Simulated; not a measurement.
Geometry (Å), basis def2-TZVPD:
```xyz
17

C      2.68643    -0.06855    -0.53565
C      1.18744    -0.22198    -0.78057
C      0.35290     0.21444     0.37930
C     -1.03609     0.11971     0.44277
C     -1.73171     0.55226     1.55180
C     -1.78952    -0.46766    -0.72698
H      2.94363     0.97297    -0.33106
H      3.26505    -0.39260    -1.40183
H      3.00436    -0.66401     0.32279
H      0.96219    -1.26668    -1.03104
H      0.90513     0.34598    -1.67776
H      0.86914     0.64359     1.23215
H     -2.80914     0.48150     1.60671
H     -1.21467     0.97659     2.40265
H     -2.86277    -0.47121    -0.54241
H     -1.47559    -1.49585    -0.92250
H     -1.60402     0.10040    -1.64170
```

Output of a run of the program:

```
WARN dft: RAYON_NUM_THREADS=12 ignored (pool sized by the plan → 12); use --threads N
Functional definition: BHLYP
integrals: 0.30 GiB planned
1935 factors; their error is unknown
0.47 GiB of the device are held for the grids
2.21 GiB of device memory are held for the factors and their scratch space
mean field: 3.12 GiB planned
mean field evaluation 1: about -6389.4659 eV, gradient 4.3e1 eV
mean field evaluation 2: about -6392.4755 eV, gradient 3.4e1 eV
mean field evaluation 4: about -6398.4007 eV, gradient 2.2e0 eV
mean field evaluation 8: about -6398.4378 eV, gradient 1.7e-1 eV
mean field evaluation 16: about -6398.4398 eV, gradient 1.7e-3 eV
mean field -6398.43977227 eV, -235.1383246127 hartree, gradient 4.9e-5 eV, S^2 0.813160; 0 other end points of the search recorded, 0 dependent functions left out
the calculation of the forces begins
reference -6398.44000735 eV, -235.1383332516 hartree; 24, 23 occupied and 297, 298 virtual orbitals, 1935 factors
Total energy: -6398.44000735 eV, -235.1383332516 hartree
Atom 0 at     2.686426    -0.068548    -0.535654 Å, force    -0.000891     0.009864     0.026301 eV/Å
Atom 1 at     1.187436    -0.221984    -0.780572 Å, force     0.010992    -0.066641    -0.176486 eV/Å
Atom 2 at     0.352898     0.214443     0.379298 Å, force    -0.083788     0.056094     0.144328 eV/Å
Atom 3 at    -1.036086     0.119708     0.442774 Å, force     0.006284     0.028854     0.062081 eV/Å
Atom 4 at    -1.731707     0.552261     1.551805 Å, force     0.070716    -0.021767    -0.063065 eV/Å
Atom 5 at    -1.789522    -0.467659    -0.726984 Å, force    -0.015570    -0.022711    -0.043218 eV/Å
Atom 6 at     2.943629     0.972967    -0.331063 Å, force    -0.058546    -0.238067    -0.048620 eV/Å
Atom 7 at     3.265048    -0.392604    -1.401827 Å, force    -0.143384     0.072701     0.196362 eV/Å
Atom 8 at     3.004362    -0.664006     0.322790 Å, force    -0.071465     0.134715    -0.197456 eV/Å
Atom 9 at     0.962195    -1.266682    -1.031044 Å, force     0.073780     0.251521     0.079752 eV/Å
Atom 10 at     0.905128     0.345977    -1.677756 Å, force     0.085496    -0.122666     0.230517 eV/Å
Atom 11 at     0.869144     0.643587     1.232148 Å, force    -0.134741    -0.105184    -0.207558 eV/Å
Atom 12 at    -2.809136     0.481500     1.606714 Å, force     0.267590     0.015088    -0.019096 eV/Å
Atom 13 at    -1.214668     0.976591     2.402649 Å, force    -0.125527    -0.106276    -0.214068 eV/Å
Atom 14 at    -2.862767    -0.471209    -0.542408 Å, force     0.248279     0.002904    -0.038971 eV/Å
Atom 15 at    -1.475593    -1.495846    -0.922499 Å, force    -0.079507     0.235259     0.053884 eV/Å
Atom 16 at    -1.604018     0.100402    -1.641702 Å, force    -0.049718    -0.123687     0.215312 eV/Å
Dipole moment:     0.053261    -0.044004    -0.113455 e Å
```

Task: Write an input that produces this run.

Result: This is not unique; one that fits is 
Input:
```yaml
crystal:
  periodic: [false, false, false]
  atoms:
    - {symbol: C, position_ang: [2.68642645, -0.06854834, -0.53565419]}
    - {symbol: C, position_ang: [1.18743575, -0.22198390, -0.78057244]}
    - {symbol: C, position_ang: [0.35289829, 0.21444340, 0.37929844]}
    - {symbol: C, position_ang: [-1.03608560, 0.11970830, 0.44277417]}
    - {symbol: C, position_ang: [-1.73170659, 0.55226054, 1.55180452]}
    - {symbol: C, position_ang: [-1.78952248, -0.46765939, -0.72698434]}
    - {symbol: H, position_ang: [2.94362940, 0.97296745, -0.33106268]}
    - {symbol: H, position_ang: [3.26504845, -0.39260394, -1.40182686]}
    - {symbol: H, position_ang: [3.00436173, -0.66400631, 0.32279013]}
    - {symbol: H, position_ang: [0.96219459, -1.26668208, -1.03104438]}
    - {symbol: H, position_ang: [0.90512765, 0.34597748, -1.67775578]}
    - {symbol: H, position_ang: [0.86914445, 0.64358654, 1.23214816]}
    - {symbol: H, position_ang: [-2.80913573, 0.48150023, 1.60671375]}
    - {symbol: H, position_ang: [-1.21466754, 0.97659053, 2.40264903]}
    - {symbol: H, position_ang: [-2.86276690, -0.47120929, -0.54240791]}
    - {symbol: H, position_ang: [-1.47559290, -1.49584616, -0.92249879]}
    - {symbol: H, position_ang: [-1.60401802, 0.10040198, -1.64170155]}
basis:
  gaussian:
    orbitals: def2-TZVPD
hamiltonian:
  xc: {name: BHLYP}
magnetization: {spin_polarized: true, initial_magnetization: 1}
output: {forces: true}
```
